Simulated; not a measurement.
`[SiH3]CO[SiH3]` → `[CH2]` (triplet) + `[SiH3]O[SiH3]` at 700 K and 1 bar (formal loss of a carbene).

Isolated molecules relaxed with PBE0-D4/def2-TZVP; ΔE leaves out vibrations. CBS: MP2 limit from def2 TZ/QZ plus the TZ coupled-cluster correction, frozen cores. This one scheme is used for every species. Triplets are unrestricted, without spin–orbit coupling. One conformer a species, not always the lowest.

| species | CCSD(T)/CBS energy (Eh) | H − E (kJ/mol) | S (J/(mol·K)) |
| --- | --- | --- | --- |
| `[SiH3]CO[SiH3]` | -696.20330 | 299.1 | 482.8 |
| `[CH2]` (triplet) | -39.09499 | 70.4 | 226.8 |
| `[SiH3]O[SiH3]` | -657.01000 | 210.4 | 431.2 |

H − E and S are ideal-gas, rigid-rotor, harmonic terms from PBE0-D4/def2-TZVP, for one conformer and one mirror image of each species, with the whole ground term of open shells counted as degenerate. 1 Eh = 2625.50 kJ/mol, R = 8.31446 J/(mol·K).

Task: By hand: ΔE, ΔH, ΔS and ΔG.

Result: ΔE = (-39.09499) + (-657.01000) − (-696.20330) = 0.09831 Eh = 258.1 kJ/mol. Δ(H − E) = 70.4 + 210.4 − 299.1 = -18.3, so ΔH = 239.8 kJ/mol. ΔS = 226.8 + 431.2 − 482.8 = 175.2 J/(mol·K). ΔG = 239.8 − 700 × (175.2)/1000 = 117.2 kJ/mol.

Task: By hand: the equilibrium constant, and the temperature at which ΔG would vanish if ΔH and ΔS stayed fixed.

Result: log₁₀ K = −ΔG/(RT ln 10) = -8.7. ΔG = 0 at ΔH/ΔS = 1369 K.

The number of gas molecules changes by +1, which sets the sign of ΔS. A doubt of 5 kJ/mol in ΔE shifts log₁₀ K by 0.4 here. Other conformers and mirror images would add mixing entropy, several J/(mol·K) or more a flexible species. Modes under 60 cm⁻¹, often nearly free rotors, make the harmonic entropy too high. A triplet takes part, so the spin changes. These are equilibria of isolated gas molecules and say nothing of rates. Largest T1 diagnostic: 0.011 (customary marks: 0.02 for closed shells, 0.045 for open ones).

Wall times of runs on species here (3 to 12 atoms): PBE0-D4/def2-TZVP relaxation (3 runs), 2.4 to 16 s each; PBE0-D4/def2-TZVP vibrational analysis (3 runs), 1.9 s to 1.8 min each. They ran on 2 to 4 threads of AMD EPYC 7R13 or Arm Neoverse V2. The hosts were shared, and the program was a development build.
